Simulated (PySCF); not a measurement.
Cl₄SW, singlet, at a GFN2-xTB geometry (such geometries of metal compounds can be far from the true shape) (core potentials on W).

Input for PySCF:
```python
from pyscf import gto, scf, dft

mol = gto.M(
    atom='''
W     0.051366   -0.022134    0.054436
S     1.498232   -0.645604    1.587779
Cl   -1.460407    0.629305   -1.547694
Cl    0.273092    2.152599    0.491737
Cl    1.197788   -0.923650   -1.631637
Cl   -1.644164   -1.154279    0.956259
''',
    basis='def2-sv(p)',
    ecp={'W': 'def2-sv(p)'},
    charge=0,
    spin=0,
    verbose=4,
)

mf = dft.RKS(mol)
mf.xc = 'pbe0'
mf = mf.density_fit(auxbasis='def2-universal-jkfit')
mf.kernel()
```

What is the computed dipole moment (DF-PBE0/def2-SV(P) (PySCF))?

0.94 D

Predict the number of basis functions from DF-PBE0/def2-SV(P).

115

Give the total energy at the level DF-PBE0/def2-SV(P).

-2304.7965 Eh

Estimate the nuclear repulsion energy that DF-PBE0/def2-SV(P) returns for this input.

711.4234 Eh

What HOMO-LUMO gap does DF-PBE0/def2-SV(P) give?

4.20 eV
